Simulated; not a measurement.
Reactions of CH8B2SSi, SMILES `BS[SiH2]BC`.

Calculated with an electronic-structure code (gas phase, PBE0-D4/def2-TZVP geometries, no zero-point term in ΔE). CCSD(T)/CBS is the MP2 limit (def2-TZVPP, def2-QZVPP) plus CCSD(T) − MP2 in def2-TZVPP, frozen cores. This one scheme is used for every species. DFT in def2-TZVPP. B3LYP here is the variant with VWN-RPA as its local correlation; programs differ in this. Each species was taken in one conformer, which may not be the lowest.

```tsv
reaction	CCSD(T)/CBS(def2) (kJ/mol)
`BS[SiH2]BC` + `[SiH3]N[SiH3]` → `CBN([SiH3])[SiH3]` + `BS[SiH3]`	-135
`BS[SiH2]BC` + `O[SiH]([SiH3])Cl` → `BO[SiH]([SiH3])Cl` + `CB[SiH2]S`	-39
`BS[SiH2]BC` + HCl → `CB[SiH2]Cl` + `BS`	-40
`BS[SiH2]BC` + `BS` → `BSBC` + `BS[SiH3]`	-87
`BS[SiH2]BC` + CH₃NH₂ → `CBNC` + `BS[SiH3]`	?
```

(1) Fill in the missing values. (Best estimate.)

Largest T1 diagnostic: 0.015, for `BS`.

## Answers

(1) The program gave: `BS[SiH2]BC` + CH₃NH₂ → `CBNC` + `BS[SiH3]`: -166.8 kJ/mol.

Wall times of runs on species here: PBE0-D4/def2-TZVP vibrational analysis (11 runs), 1.5 s to 3.5 min each. They ran on 2 threads of various AMD EPYC, Arm Neoverse and Intel Xeon processors (where recorded), plus one NVIDIA H100 GPU for one of the runs. Some shared hosts and GPUs; development build.
